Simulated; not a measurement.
Results of a calculation; reference values are marked as such.
Species: Sg X. Configuration: [Rn] 5f11.

Level of theory: Dirac Kohn-Sham, PBE, spin-unpolarised, spherical densities, finite nucleus; open shells fill j = l - 1/2 first; Fermi nuclear charge, rms radius 5.97 fm (estimated from 0.836 A^(1/3) + 0.57 fm) (a radial shooting solver on a logarithmic mesh with Libxc functionals).

Energy parts (hartree):
part                        energy
total                  -40724.2958
kinetic                 54939.9635
electron-nucleus      -109321.7087
Hartree                 14280.6381
exchange-correlation     -623.1886

Orbitals (lengths in bohr, moments of r in powers of bohr; <r^-3> diverges for s and p1/2):
orbital,occ.,eigenvalue (hartree),<r^-3>
1s1/2,2,-6073.213,-
2s1/2,2,-1206.008,-
2p1/2,2,-1171.789,-
2p3/2,4,-878.8862,59900
3s1/2,2,-321.7439,-
3p1/2,2,-305.3724,-
3p3/2,4,-235.4536,15850
3d3/2,4,-209.7937,2859
3d5/2,6,-197.0483,1995
4s1/2,2,-92.59498,-
4p1/2,2,-84.76218,-
4p3/2,4,-65.28262,4520
4d3/2,4,-53.02057,789.1
4d5/2,6,-49.69914,532.4
4f5/2,6,-33.56351,141.9
4f7/2,8,-32.60971,129.9
5s1/2,2,-26.41538,-
5p1/2,2,-23.03465,-
5p3/2,4,-17.68264,1238
5d3/2,4,-12.72517,192.0
5d5/2,6,-11.93473,127.1
6s1/2,2,-8.10980,-
6p1/2,2,-6.92314,-
5f5/2,6,-6.19596,23.78
5f7/2,5,-6.04154,21.45
6p3/2,4,-5.75343,267.5

The highest occupied level is 6p3/2 at -156.56 eV. For comparison, the ionisation energy in NIST's Atomic Spectra Database is 170 eV (theoretical). In exact Kohn-Sham theory the highest level is minus the ionisation energy, but local and semilocal functionals leave it too shallow, through self-interaction and a potential that decays too fast; potentials with the right tail come closer. The electron density at the nucleus is 2.053e+07 e/bohr^3. Summed over all electrons, <r^2> = 31.38 bohr^2, which gives a Langevin (diamagnetic) susceptibility term of -24.8 x 10^-6 cm^3/mol. The density falls to 0.001 e/bohr^3 at r = 2.58 bohr.

Beside tabulated values, note that spin-unpolarised runs miss the spin-polarisation part of the exchange energy of open shells.

Timing: the calculation behind this took 0.21 s of wall time on one thread (processor not recorded).
